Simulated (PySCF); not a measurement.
A GIAO shielding run with PySCF 2.14.0 with density-fitted response routines (density fitting, non-relativistic, gas phase) on `[SiH3]S[Si]1(C=C)CC1`, C4H10SSi2:

```
$ OMP_NUM_THREADS=1 python probes_run.py task.json out

{"job": {"kind": "nmr", "xc": "PBE0", "basis": "pcSseg-1"}, "charge": 0, "multiplicity": 1}
C     -2.286989    -2.210411     0.306413
C     -2.128199    -0.922545     0.041797
Si    -0.478442    -0.054541     0.053749
S      1.113014    -1.426560     0.543536
Si     2.916811    -0.344109     0.129145
C     -0.340526     1.776799     0.482245
C     -0.155103     1.463769    -1.016303
H     -3.254933    -2.686066     0.292355
H     -1.446277    -2.839040     0.548746
H     -2.989895    -0.313815    -0.196391
H      3.948917    -1.256389     0.587087
H      2.899575     0.903087     0.882319
H      2.984562    -0.089725    -1.304232
H      0.530266     2.164824     0.991616
H     -1.224799     2.344271     0.733128
H     -0.925975     1.844692    -1.670163
H      0.830995     1.657788    -1.414958
```

Hardware: 1 thread of an Intel Xeon 6975P-C, shared host. The job also computes population analyses, field gradients, ring-centre shieldings.

Problem. How large is the calculation?

Solution. 78 electrons, 190 basis functions and 1055 auxiliary functions.

Problem. How long does it take, and how much memory does it need?

Solution. 30 s of wall time, with 13 SCF cycles and 5 response iterations; peak memory 0.84 GiB. Times on a shared host scatter by some tens of per cent.
